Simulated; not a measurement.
Results of a calculation; reference values are marked as such.
Md44+, configuration [Kr] 4d10 4f11 (the NIST ground configuration). Level of theory: scalar-relativistic Kohn-Sham, PBEsol, spin-polarised, spherical densities, finite nucleus; open shells are filled with parallel spins first (spin-orbit coupling, left out, can overturn this in heavy ions); Fermi nuclear charge, rms radius 5.89 fm (estimated from 0.836 A^(1/3) + 0.57 fm) (a radial shooting solver on a logarithmic mesh with Libxc functionals).

Radial electron density D(r) = 4 pi r^2 rho(r):

r (bohr),D(r) (e/bohr),spin D(r)
0.00186,71.27,-0.000485
0.002097,79.84,-0.000537
0.002365,88.88,-0.000590
0.002666,98.23,-0.000643
0.003006,107.7,-0.000695
0.003389,117.0,-0.000744
0.003821,125.9,-0.000789
0.004309,134.0,-0.000831
0.004858,140.9,-0.000871
0.005477,146.2,-0.000910
0.006176,149.6,-0.000957
0.006963,150.8,-0.00102
0.007851,149.8,-0.00112
0.008852,146.8,-0.00127
0.009981,142.3,-0.00150
0.01125,137.2,-0.00184
0.01269,132.7,-0.00233
0.01431,130.1,-0.00297
0.01613,130.8,-0.00377
0.01819,135.9,-0.00468
0.0205,145.6,-0.00559
0.0233,160.2,-0.00633
0.02628,175.9,-0.00645
0.02963,190.4,-0.00543
0.0334,200.4,-0.00233
0.03766,203.2,0.00451
0.04246,197.8,0.0181
0.04788,186.0,0.0443
0.05398,172.2,0.0937
0.06086,162.2,0.185
0.06862,160.8,0.348
0.07737,169.1,0.631
0.08724,182.8,1.10
0.09836,194.0,1.82
0.1109,194.3,2.88
0.125,180.2,4.31
0.141,156.0,6.09
0.159,132.0,8.09
0.1792,118.6,10.0
0.2021,119.0,11.6
0.2278,127.4,12.4
0.2569,132.2,12.1
0.2896,124.2,10.7
0.3266,102.3,8.59
0.3682,72.55,6.12
0.4151,43.84,3.84
0.4681,22.31,2.08
0.5278,9.444,0.959
0.595,3.276,0.367
0.6709,0.9140,0.114
0.7564,0.2003,0.0281
0.8529,0.03358,0.00526
0.9616,0.004174,0.000723

D(r) has 4 maxima, at r = 0.00702, 0.0371, 0.105, 0.255 bohr, and minima at 0.0149, 0.0659, 0.190 bohr, inside which lie 1.82, 10.78, 30.59 electrons.

Time and hardware: the run behind this took 0.2 s of wall time on one thread (processor not recorded).
